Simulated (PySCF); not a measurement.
Screening by computed properties: pick the candidate that meets the target.

Each SMILES stands for a single optimised conformer of the isolated species, non-relativistic unless stated. Electronic properties by PySCF.

Dipoles, sizes and rotational constants follow the conformer. The torsions of the flexible species, by atom-mapped SMILES:
- `[CH3:1][C:2](=[O:3])[c:4]1[cH:5][s:6][c:7]([C:8](=[O:9])[F:10])[c:11]1[CH3:12]`: C1–C2–C4–C5 0°, S6–C7–C8–O9 180°
- `[CH3:1][c:2]1[p:3][cH:4][cH:5][c:6]([CH:7]([CH3:8])[CH3:9])[p:10]1`: C5–C6–C7–C8 -61°
- `[CH3:1][C:2](=[O:3])[c:4]1[cH:5][cH:6][cH:7][cH:8][n:9]1`: C1–C2–C4–C5 180°

**Question.** Wanted: dipole moment between 1.5 D and 4 D (PBE0/pcSseg-1) and HOMO energy below -6.8 eV (PBE0/pcSseg-1), at GFN2-xTB geometries. Which candidate meets both?
A. `CC(=O)c1csc(C(=O)F)c1C`
B. `CC(=O)c1ccccn1`
C. `C#Cp1c(C)ccc1[SiH3]`
D. `Cc1pccc(C(C)C)p1`

**Answer.** B. Computed values:
| species | dipole moment | HOMO energy |
| --- | --- | --- |
| Cc1pccc(C(C)C)p1 | 1.43 D | -6.97 eV |
| C#Cp1c(C)ccc1[SiH3] | 1.64 D | -6.67 eV |
| CC(=O)c1ccccn1 | 3.29 D | -7.23 eV |
| CC(=O)c1csc(C(=O)F)c1C | 4.75 D | -7.75 eV |

Cost: 4 timed runs behind this (PBE0/pcSseg-1 NMR shielding; inputs of 16 to 22 atoms) took 26 s to 3.2 min of wall time each, on one thread of Arm Neoverse N1 (where recorded). Some hosts were shared, so the times are rough.
